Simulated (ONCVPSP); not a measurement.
tungsten (W): ONCV pseudisation with PBEsol, scalar-relativistic reference atom.

| Item | Value |
| --- | --- |
| Element | W (Z = 74) |
| Generator | ONCVPSP 4.0.1 |
| Type | optimised norm-conserving Vanderbilt (ONCV) |
| Functional | PBEsol |
| Relativity | scalar-relativistic |
| Frozen core | [Kr] 4d10 4f14 |
| Valence charge | 14 |
| Reference configuration | 5s2 5p6 5d4.5 6s1.5 |
| Partial waves | 5s+6s: rc 1.70 bohr, ncon 3, nbas 6, qcut 8.2 1/bohr, 2 projectors; 5p: rc 1.85 bohr, ncon 5, nbas 8, qcut 6.9 1/bohr, 3 projectors, debl 0.6 Ha; 5d: rc 0.50 bohr, ncon 4, nbas 8, qcut 17.7 1/bohr, 1 projector |
| Local potential | polynomial inside 0.35 bohr (lpopt 3, dvloc0 4 Ha) |
| Core correction | polynomial model core, fcfact 0.3 |

All-electron outer shells of the reference configuration (PBEsol, scalar-relativistic, ld1.x):

```
shell  level (eV)  outermost node (bohr)  outermost maximum (bohr)
   5s      -78.09                   0.53                      0.96
   5p      -42.28                   0.57                      1.09
   4f      -32.20                      –                      0.43
   6s       -5.45                   1.28                      2.67
   5d       -3.89                   0.63                      1.50
```

Problem. Does this generation succeed?

Solution. No. ONCVPSP 4.0.1 stopped with "oncvpsp: lschvkbb ERROR 3 2 100": the bound-state solver with the separable projectors failed. The 5d radius of 0.50 bohr lies inside the outermost node of the all-electron wave at 0.63 bohr.

Run time: the ONCVPSP run behind this lasted 1.5 s of wall time on one thread (processor not recorded).
